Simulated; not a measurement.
Results of a calculation; reference values are marked as such.
Species: the selenium ion Se3+. Configuration: [Ar] 3d10 4s2 4p1 (the NIST ground configuration). Level of theory: Dirac Kohn-Sham, XLYP, spin-unpolarised, spherical densities, finite nucleus; open shells fill j = l - 1/2 first; Fermi nuclear charge, rms radius 4.14 fm (a radial shooting solver on a logarithmic mesh with Libxc functionals).

Normalised radial functions P(r) = r R(r) (large component), r in bohr:

r          3d5/2
0.001695  0.0000
0.001957  0.0000
0.002243  0.0000
0.002569  0.0000
0.002944  0.0000
0.003399  0.0000
0.003895  0.0000
0.004462  0.0001
0.005112  0.0001
0.005904  0.0001
0.006764  0.0002
0.007749  0.0003
0.00895   0.0004
0.01025   0.0006
0.01175   0.0009
0.01346   0.0013
0.01554   0.0019
0.01781   0.0028
0.0204    0.0041
0.02337   0.0060
0.02699   0.0089
0.03093   0.0128
0.03543   0.0183
0.04059   0.0261
0.04688   0.0376
0.05371   0.0527
0.06154   0.0731
0.07107   0.1023
0.08142   0.1388
0.09328   0.1860
0.1069    0.2457
0.1234    0.3243
0.1414    0.4139
0.162     0.5183
0.1856    0.6355
0.2143    0.7691
0.2456    0.8975
0.2814    1.0194
0.3249    1.1305
0.3723    1.2075
0.4265    1.2478
0.4886    1.2452
0.5643    1.1945
0.6465    1.1054
0.7407    0.9844
0.8486    0.8419
0.9801    0.6806
1.123     0.5304
1.286     0.3923
1.474     0.2736
1.702     0.1736
1.95      0.1043
2.234     0.0573
2.58      0.0271
2.956     0.0119
3.387     0.0045
3.88      0.0015
4.481     0.0004
5.134     0.0001
5.882     0.0000
6.739     0.0000
7.782     0.0000
8.916     0.0000

3d5/2: eigenvalue -88.851 eV, 0 radial nodes, <r> = 0.628 bohr, 90 % of the charge inside 1.04 bohr.

Run time: the run behind this needed 0.16 s (wall time) on one thread of Arm Neoverse N1. The host was shared with other jobs, which can slow a run.
